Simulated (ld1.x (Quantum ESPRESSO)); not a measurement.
Transferability test, RRKJ potential for thulium (Tm)

ld1.x (Quantum ESPRESSO) 7.5 input, shortened:

```
&input
   title='Tm', zed=69., rel=1, dft='PBE', iswitch=3,
   config='[Xe] 4f13 5d0 6s1 6p0'
 /
 &inputp
   pseudotype=2, tm=.false., rho0=0.001, lloc=0,
   nlcc=.true., rcore=0.35
 /
4
5P  2  1   6.00   0.00  2.45  2.45  0.0
5D  3  2   0.00   0.00  2.70  2.70  0.0
4F  4  3  13.00   0.00  0.70  0.70  0.0
5S  1  0   2.00   0.00  1.75  1.75  0.0
 &test
   configts(1)='4f13 5s2 5p6 5d0 6s1 6p0'
 /
```

Occupied shells without a wave of their own: 6s. They enter only through the test configuration that unscreens the potential, and ld1.x also counts them in the model core charge.

Energies are relative to the spin-unpolarised reference configuration 4f13 5s2 5p6 5d0 6s1 6p0; without spin polarisation the order of configurations can differ from experiment. The frozen-core shift is the all-electron ΔE with the core orbitals held at their reference shape minus the fully relaxed ΔE.

ld1.x takes every shell without a wave as core, so the model core holds the 6s electrons as well and exchange and correlation see them twice. This cancels in the reference configuration, but the file is broken for other ones, and its errors say nothing about a proper core correction.

```json
{"valence configuration": "4f13 5s2 5p6 5d0 6s2 6p0", "charge": "0", "ΔE all-electron (eV)": "-6.457", "error AE − PS (meV)": "+331", "frozen-core shift (meV)": "-3.4"}
{"valence configuration": "4f13 5s2 5p6 5d0 6s0 6p0", "charge": "+2", "ΔE all-electron (eV)": "12.100", "error AE − PS (meV)": "-875", "frozen-core shift (meV)": "+5.8"}
{"valence configuration": "4f12 5s2 5p6 5d0 6s0 6p0", "charge": "+3", "ΔE all-electron (eV)": "38.521", "error AE − PS (meV)": "-1510", "frozen-core shift (meV)": "-1.8"}
{"valence configuration": "4f11 5s2 5p6 5d0 6s0 6p0", "charge": "+4", "ΔE all-electron (eV)": "84.579", "error AE − PS (meV)": "-2449", "frozen-core shift (meV)": "+209"}
{"valence configuration": "4f12 5s2 5p6 5d0 6s2 6p0", "charge": "+1", "ΔE all-electron (eV)": "3.976", "error AE − PS (meV)": "+965", "frozen-core shift (meV)": "-8.7"}
{"valence configuration": "4f13 5s2 5p6 5d0.5 6s1.5 6p0", "charge": "0", "ΔE all-electron (eV)": "-4.909", "error AE − PS (meV)": "+129", "frozen-core shift (meV)": "-2.2"}
{"valence configuration": "4f13 5s1 5p6 5d0 6s2 6p0", "charge": "+1", "ΔE all-electron (eV)": "53.014", "error AE − PS (meV)": "+808", "frozen-core shift (meV)": "+53"}
```

Levels in the configuration 4f12 5s2 5p6 5d0 6s0 6p0:

```tsv
level	all-electron (eV)	pseudo (eV)
4f	-35.740	-36.538
5s	-83.865	-84.446
5p	-56.239	-56.729
```

These tests converged, but a pseudo level misses the all-electron one widely, so the file describes the atom poorly there or has found another state: 4f11 5s2 5p6 5d0 6s0 6p0: empty 6s by 3.5 eV (a node warning on the way). A variational frozen-core shift is positive and of second order in the change. This column holds negative values, so the frozen-core run of ld1.x carries numerical noise or an error of first order here, and the column gives no more than the rough size of the effect.

The potential misses its own reference levels by up to 0.6 eV.

Time and hardware: the calculation behind this took 4.4 s on one thread (processor not recorded).
